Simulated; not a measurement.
Values are calculated unless marked as measured or tabulated.
Kinetic energies: the exact non-interacting value of the Kohn-Sham orbitals and orbital-free approximations, in hartree. Species: Zn [Ar] 3d10 4s2; Al+ [Ne] 3s2; Sn4+ [Kr] 4d10; Hs+ [Rn] 5f14 6d5 7s2; Bi [Hg] 6p3. Code: a radial shooting solver on a logarithmic mesh with Libxc functionals. Model: non-relativistic Kohn-Sham, exchange-only B88, spin-polarised, spherical densities, point nucleus. Every spin shell is full or empty, so the densities are truly spherical. Functionals are evaluated on that one density, not self-consistently.

| functional | Zn | Al+ | Sn4+ | Hs+ | Bi |
|---|---|---|---|---|---|
| exact | 1778.12 | 241.686 | 6019.71 | 37553.9 | 20095.7 |
| Thomas-Fermi | 1665.1 | 222.99 | 5701.2 | 35985 | 19181 |
| von Weizsacker | 877.36 | 156.52 | 2503.2 | 12012 | 7025.5 |
| TF + vW | 2542.4 | 379.51 | 8204.4 | 47997 | 26206 |
| TF + vW/9 | 1762.6 | 240.38 | 5979.4 | 37320 | 19961 |
| TF + vW/5 | 1840.5 | 254.30 | 6201.9 | 38388 | 20586 |
| LC94 | 1776.1 | 241.96 | 6024.1 | 37570 | 20102 |
| revAPBEK | 1782.0 | 243.28 | 6038.1 | 37619 | 20133 |
| Perdew 92 | 1762.7 | 240.42 | 5979.9 | 37322 | 19963 |
| Pearson | 1755.1 | 237.22 | 5964.5 | 37274 | 19931 |
| LKT | 2192.8 | 321.80 | 7176.5 | 42896 | 23250 |
| PG1 | 2106.4 | 306.97 | 6928.9 | 41707 | 22554 |
| DePristo-Kress | 1774.6 | 241.59 | 6014.4 | 37481 | 20057 |
| Ernzerhof | 1769.4 | 242.12 | 5996.3 | 37387 | 20002 |

Cost: 5 timed runs behind this needed 0.08 to 0.24 s of wall time each (median 0.14 s), on one thread (processor not recorded).
